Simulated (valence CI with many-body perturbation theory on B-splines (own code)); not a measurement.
Questions on Pa XX

Computed by relativistic CI+MBPT: four valence electrons over a frozen Dirac-Fock core [Xe] 4f14, radial functions for each j: 7 s, 7 p, 8 d, 6 f, 4 g, 1 h, with the one-electron correlation potential Σ1, the two-electron term Σ2, the three-electron term Σ3, Breit, model QED; selected CI, second order for the rest, scaled by the run's own slope (own B-spline code, finite nucleus).

No measured spectrum was set against this ion. As an estimate, terms of the open shell hold to 2 to 4 % of their energy, and close levels can change places. Excitations out of the core, of the other parity, are not computed and may begin above about 74 eV (a cautious bound); beyond it only levels of the ground parity were kept, without lifetimes.

Levels are named by their leading jj configuration (3d3/2^4 stands for four electrons in 3d with j = 3/2), which in mixed levels can hold well under half, so a name can repeat and another be missing.

Rates and lifetimes use the calculated energies. Strong lines usually hold to 10 to 20 %, long lifetimes can be off by a factor of two.

(1) What is the ground level?

(2) What is the ionisation energy?

(3) How well does LS coupling describe the low levels?

Answers

(1) (5d3/2^4) J=0, composition 57 % 5d4 3P + 31 % 5d4 5D + 12 % 5d4 1S.

(2) 461.48 eV; NIST lists 460 ± 4 eV (theoretical).

(3) Among the lowest 20 levels the leading LS term, summed over configurations, holds 47 % on average. For single configurations the figures are 47 % in LS and 93 % in jj coupling. Terms mix most in the J = 4 level at 218200 cm⁻¹, where the leading one holds 28 %.

Time and hardware: the calculation behind this took 4.5 min of wall time on one thread of Intel Xeon at 2.3 GHz. The host was shared with other jobs, which can slow a run.
